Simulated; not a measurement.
Reactions of `C=C(S)OC`.

Computed with an electronic-structure code on PBE0-D4/def2-TZVP structures; ΔE is electronic, products minus reactants. CBS: MP2 limit from def2 TZ/QZ plus the TZ coupled-cluster correction, frozen cores. This one scheme is used for every species. Functionals use def2-TZVPP. For Br outer-core shells are correlated without core-valence functions, which leaves a few kJ/mol of doubt a bond. Scalar relativity is left out up to krypton. Each species was taken in one conformer, which may not be the lowest.

```
                                       reaction  PBE-D4 (kJ/mol)  ωB97X-V (kJ/mol)  CCSD(T)/CBS(def2) (kJ/mol)
          `C=C(S)OC` + HCl → `C=C(S)Cl` + CH₃OH               20                24                          18
`C=C(S)OC` + `COB(O)O` → `COB(O)OC` + `C=C(O)S`               13                15                          15
    `C=C(S)OC` + `OCC=S` → `COCC=S` + `C=C(O)S`               23                16                          14
           `C=C(S)OC` + HBr → `C=C(Br)OC` + H₂S               17                19                          17
            `C=C(S)OC` + H₂O → `C=C(O)OC` + H₂S               -2               -11                           3
```

Largest T1 diagnostic: 0.016, for `OCC=S`.

Wall times of runs on species here (2 to 13 atoms): PBE-D4/def2-TZVPP single point (14 runs), 0.2 to 3.1 s each; PBE0-D4/def2-TZVP vibrational analysis (11 runs), 0.8 s to 2.9 min each. They ran on 2 to 4 threads of various AMD EPYC, Arm Neoverse and Intel Xeon processors (where recorded). Some hosts were shared with other jobs. The program was a development build.
